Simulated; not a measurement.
Reactions of C2H6ClFSi (`FCC([SiH3])Cl`).

Program: an electronic-structure code. Geometries: PBE0-D4/def2-TZVP. ΔE: electronic, gas phase. CBS: MP2 limit from def2 TZ/QZ plus the TZ coupled-cluster correction, frozen cores. This one scheme is used for every species. DFT in def2-TZVPP. For Ge, Se outer-core shells are correlated without core-valence functions, which leaves a few kJ/mol of doubt a bond. Scalar relativity is left out up to krypton. One conformer a species, not always the lowest.

| reaction | PBE-D4 (eV) | ωB97X-V (eV) | B2PLYP (eV) | MP2/CBS(def2) (eV) |
| --- | --- | --- | --- | --- |
| `FCC([SiH3])Cl` + `[F][Al]([F])[Cl]` → `[F][Al]([SiH3])[Cl]` + `FCC(F)Cl` | 2.01 | 2.20 | 2.31 | 2.60 |
| `FCC([SiH3])Cl` + `OB(O)Cl` → `OB(Cl)O[SiH3]` + `FCCCl` | -0.89 | -1.04 | -1.10 | -1.05 |
| `FCC([SiH3])Cl` + `CC1N[SiH2]1` → `CC1[SiH2]N1[SiH3]` + `FCCCl` | -0.72 | -0.82 | -0.87 | -0.87 |
| `FCC([SiH3])Cl` + `O[SiH](O)C#[C][GeH3]` → `O[SiH](O)C#C[SiH3]` + `FC[CH](Cl)[GeH3]` | -0.11 | -0.07 | -0.10 | -0.13 |
| `FCC([SiH3])Cl` + `N=C(N)O` → `N/C(O)=N\[SiH3]` + `FCCCl` | -0.76 | -0.82 | -0.87 | -0.84 |
| `FCC([SiH3])Cl` + BH₃ → `BC([SiH3])Cl` + `CF` | -0.64 | -0.50 | -0.56 | -0.55 |
| `FCC([SiH3])Cl` + `NC(Cl)=[Se]` → `[SiH3]NC(Cl)=[Se]` + `FCCCl` | -0.53 | -0.58 | -0.64 | -0.67 |
| `FCC([SiH3])Cl` + `[AlH2][SH]` → `[AlH2][S][SiH3]` + `FCCCl` | -0.74 | -0.74 | -0.76 | -0.80 |
| `FCC([SiH3])Cl` + `[CH3][AlH][OH]` → `[CH3][Al]([OH])[SiH3]` + `FCCCl` | -0.32 | -0.20 | -0.22 | -0.11 |

**Question.** Give the CCSD(T)/CBS values in the same order. (Estimate.)

**Answer.** The calculation gave: 2.39, -1.05, -0.83, -0.11, -0.81, -0.54, -0.64, -0.76, -0.20 eV.

Largest T1 diagnostic: 0.016, for `NC(Cl)=[Se]`.

Wall-clock times of runs on species here (4 to 14 atoms): PBE-D4/def2-TZVPP single point (23 runs), 0.65 to 8.5 s each on 2 to 4 threads, plus one NVIDIA H100 GPU for 2 of the runs; PBE0-D4/def2-TZVP vibrational analysis (17 runs), 3.5 s to 4.4 min each on 2 to 4 threads, plus one NVIDIA H100 GPU for one of the runs. They ran on various AMD EPYC, Arm Neoverse and Intel Xeon processors (where recorded). Some hosts and some GPUs were shared, and the program was a development build.
